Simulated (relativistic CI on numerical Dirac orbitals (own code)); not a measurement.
**Line list: Electric-dipole lines, No XXVIII**

Calculated at this level of theory: Dirac-Coulomb-Breit CI, orbitals from a KLI potential per configuration, model QED (radiative potential, 1s self-energy scaled to tabulated hydrogen-like ionisation energies), unscaled Slater integrals (own radial code, finite nucleus).

Configurations in the expansion (outside the closed core [Kr] 4d10 4f14): 5s2 5p6 5d7, 5s2 5p6 5d6 5f, 5s2 5p5 5d8, 5s2 5p4 5d9, 5s2 5p6 5d6 6s, 5s2 5p6 5d6 5g, 5s 5p6 5d8, 5s2 5p6 5d6 6p, 5s2 5p6 5d5 5f 6s, 5s2 5p6 5d5 6s2, 5p6 5d9, 5s2 5p6 5d6 6d, 5s2 5p6 5d5 6p2, 5s 5p5 5d9, 5s2 5p6 5d6 7s, 5s 5p6 5d6 6s2. Levels of other configurations are missing.

| λ vac (Å) | Lower | Upper | A (s⁻¹) | log gf | S velocity/length |
| --- | --- | --- | --- | --- | --- |
| 71.480 | 5s2 5p6 5d7 4F_9/2 [5] | 5s2 5p6 5d6 5f 4F°_9/2 [184] | 1.01e+11 | -0.11 | 0.66 |
| 71.716 | 5s2 5p6 5d7 4P_5/2 [7] | 5s2 5p6 5d6 5f 4F°_7/2 [186] | 1.84e+11 | 0.06 | 0.62 |
| 71.717 | 5s2 5p6 5d7 4F_7/2 [4] | 5s2 5p6 5d6 5f 2F°_7/2 [164] | 8.37e+10 | -0.29 | 0.61 |
| 71.954 | 5s2 5p6 5d7 4F_7/2 [4] | 5s2 5p6 5d6 5f 4F°_9/2 [162] | 6.81e+10 | -0.28 | 0.61 |
| 72.376 | 5s2 5p6 5d7 2H_11/2 [9] | 5s2 5p6 5d6 5f 2I°_11/2 [189] | 1.75e+11 | 0.22 | 0.62 |
| 72.447 | 5s2 5p6 5d7 4P_5/2 [7] | 5s2 5p6 5d6 5f 4P°_5/2 [173] | 1.24e+11 | -0.23 | 0.59 |
| 72.528 | 5s2 5p6 5d7 2F_7/2 [10] | 5s2 5p6 5d6 5f 4I°_9/2 [197] | 8.45e+10 | -0.18 | 0.60 |
| 72.538 | 5s2 5p6 5d7 2H_11/2 [9] | 5s2 5p6 5d6 5f 4F°_9/2 [184] | 5.77e+10 | -0.34 | 0.58 |
| 72.539 | 5s2 5p6 5d7 4P_3/2 [6] | 5s2 5p6 5d6 5f 4G°_5/2 [169] | 1.07e+11 | -0.30 | 0.61 |
| 72.627 | 5s2 5p6 5d7 4F_9/2 [5] | 5s2 5p6 5d6 5f 2F°_7/2 [164] | 1.07e+11 | -0.17 | 0.57 |
| 72.747 | 5s2 5p6 5d7 2F_7/2 [10] | 5s2 5p6 5d6 5f 2G°_7/2 [193] | 7.22e+10 | -0.34 | 0.54 |
| 72.910 | 5s2 5p6 5d7 4F_7/2 [4] | 5s2 5p6 5d6 5f 4H°_9/2 [148] | 5.91e+10 | -0.33 | 0.63 |
| 72.971 | 5s2 5p6 5d7 4F_9/2 [5] | 5s2 5p6 5d6 5f 4H°_11/2 [160] | 1.32e+11 | 0.10 | 0.62 |
| 73.013 | 5s2 5p6 5d7 4F_7/2 [4] | 5s2 5p6 5d6 5f 2D°_5/2 [146] | 9.78e+10 | -0.33 | 0.55 |
| 73.058 | 5s2 5p6 5d7 4F_9/2 [1] | 5s2 5p6 5d6 5f 2I°_11/2 [48] | 1.64e+11 | 0.20 | 0.61 |
| 73.091 | 5s2 5p6 5d7 2H_11/2 [9] | 5s2 5p6 5d6 5f 2K°_13/2 [177] | 1.63e+11 | 0.26 | 0.60 |
| 73.166 | 5s2 5p6 5d7 2D_5/2 [3] | 5s2 5p6 5d6 5f 4G°_7/2 [61] | 1.11e+11 | -0.15 | 0.60 |
| 73.348 | 5s2 5p6 5d7 2D_5/2 [3] | 5s2 5p6 5d6 5f 2F°_5/2 [59] | 9.38e+10 | -0.34 | 0.59 |
| 73.492 | 5s2 5p6 5d7 4F_7/2 [4] | 5s2 5p6 5d6 5f 4G°_7/2 [139] | 4.64e+10 | -0.52 | 0.59 |
| 73.853 | 5s2 5p6 5d7 2P_3/2 [2] | 5s2 5p6 5d6 5f 4F°_5/2 [50] | 4.94e+10 | -0.62 | 0.56 |
| 73.928 | 5s2 5p6 5d7 4F_9/2 [1] | 5s2 5p6 5d6 5f 4F°_9/2 [46] | 1.12e+11 | -0.04 | 0.60 |
| 73.970 | 5s2 5p6 5d7 2H_11/2 [9] | 5s2 5p6 5d6 5f 4F°_9/2 [162] | 8.42e+10 | -0.16 | 0.53 |
| 73.997 | 5s2 5p6 5d7 2D_5/2 [3] | 5s2 5p6 5d6 5f 6P°_3/2 [53] | 8.58e+10 | -0.55 | 0.57 |
| 74.115 | 5s2 5p6 5d7 4F_9/2 [1] | 5s2 5p6 5d6 5f 4F°_9/2 [45] | 2.61e+10 | -0.67 | 0.51 |
| 74.447 | 5s2 5p6 5d7 4F_9/2 [5] | 5s2 5p6 5d6 5f 4G°_7/2 [139] | 5.68e+10 | -0.42 | 0.53 |
| 74.524 | 5s2 5p6 5d7 2P_3/2 [2] | 5s2 5p6 5d6 5f 4D°_3/2 [47] | 7.31e+10 | -0.61 | 0.70 |
| 75.157 | 5s2 5p6 5d7 4F_9/2 [1] | 5s2 5p6 5d6 5f 4F°_7/2 [42] | 8.84e+10 | -0.22 | 0.54 |
| 76.871 | 5s2 5p6 5d7 4F_9/2 [1] | 5s2 5p6 5d6 5f 2G°_7/2 [34] | 5.29e+10 | -0.43 | 0.53 |
| 80.080 | 5s2 5p6 5d7 4F_9/2 [1] | 5s2 5p5 5d8 4D°_7/2 [25] | 3.95e+10 | -0.52 | 0.54 |
| 81.556 | 5s2 5p6 5d7 4F_9/2 [1] | 5s2 5p5 5d8 4F°_9/2 [22] | 2.85e+10 | -0.55 | 0.63 |

Terms are leading LS components. Brackets give the number of a level in order of energy, since labels repeat. The list gives strong lines, with weight on those to low levels, among the lowest 200 of 2878 levels, so that lines to higher ones, which can be the strongest, are missing. Levels whose partners in the same complex of configurations lie outside the list can be far off, and so can their lines. Rates are taken at the computed energies, electric ones in the length gauge. A velocity-to-length ratio far from 1 marks an uncertain rate.

At this charge energies of transitions that change n are usually good to better than 1 %, and those within a shell (Δn = 0) to a few per cent. Terms inside the open d or f shell come out 10 to 20 % too wide with unscaled integrals.

LS names give the leading component of a level, which can be under half, so a name can repeat, a term be missing and a line seem to break the LS rules.

Timing: the run behind this took 1.6 s on one thread (processor not recorded).
